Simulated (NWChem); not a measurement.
System: C$_{2}$H$_{4}$O$_{2}$Si; SMILES C1=CO[SiH2]O1

```xyz
9

C      0.0000    -0.6696     1.2613
C      0.0000     0.6696     1.2613
O      0.0000     1.2533     0.0160
Si     0.0000     0.0000    -1.1216
O      0.0000    -1.2533     0.0160
H      0.0000    -1.3398     2.1199
H      0.0000     1.3398     2.1199
H     -1.2241     0.0000    -1.9652
H      1.2241     0.0000    -1.9652
```
Atoms are numbered in this order, from 1.

Computed with NWChem. Geometry: optimised at PBE0/def2-SVP.

For level B3LYP/def2-TZVP:

```yaml
highest occupied level (eV): -5.97
orbital gap (eV): 5.65
```

Question: Estimate the same quantities for level BLYP/def2-TZVP.

Answer: The highest occupied level (eV) is -4.86 and the orbital gap (eV) comes out as 3.98.
